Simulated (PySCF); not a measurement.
Vertical excitation energies

C₅H₈F₂OSi.
SMILES: `O=C(F)[C@]1(F)C[C@H]([SiH3])C1`

Theory: TDDFT PBE0/def2-SVPD, vertical, gas phase, core orbitals frozen in the response (PySCF 2.14.0, density-fitted response routines). The structure is a single GFN2-xTB conformer in the gas phase; no vibrational or solvent corrections.

```tsv
state	E (eV)	λ (nm)	f	main configurations (H = HOMO, L = LUMO)
S1	5.83	212.7	0.0010	H-1→L (55%), H→L (32%)
S2	6.70	185.0	0.0000	H→L (67%), H-1→L (29%)
S3	7.29	170.1	0.058	H-2→L (96%)
S4	7.61	162.9	0.0009	H-5→L (46%), H-4→L (37%), H-1→L (15%)
S5	7.78	159.3	0.017	H→L+1 (93%)
S6	7.89	157.2	0.046	H-3→L (89%)
```

Triplets (Tamm–Dancoff): T1 5.22 eV, H-1→L (56%), H→L (28%), H-4→L (9%); T2 6.35 eV, H-7→L (46%), H-2→L (34%), H-3→L (9%).

The lowest singlet lies at 5.83 eV (213 nm, ultraviolet) and is very weak; its leading configuration is HOMO-1→LUMO (55%). The strongest level in the table is S3 at 7.29 eV (170 nm, f = 0.058). Löwdin shares by element: HOMO carbon 44% or more, silicon 18% (atoms not listed hold the other 38%); LUMO carbon 44% or more, oxygen 32%, fluorine 9% or more (atoms not listed hold the other 15%). Of the 6 states listed, 3 reach f = 0.01 and 1 stays under 0.0005. The listed states span 2.06 eV, and the widest gap between neighbours is 0.87 eV (S1 to S2). Weighted by f, the mean energy of these states is 7.57 eV. The window holds the lowest 6 singlets.

Cost: about 2.2 min of CPU time on one thread; the machine was shared, so the figure is rough.
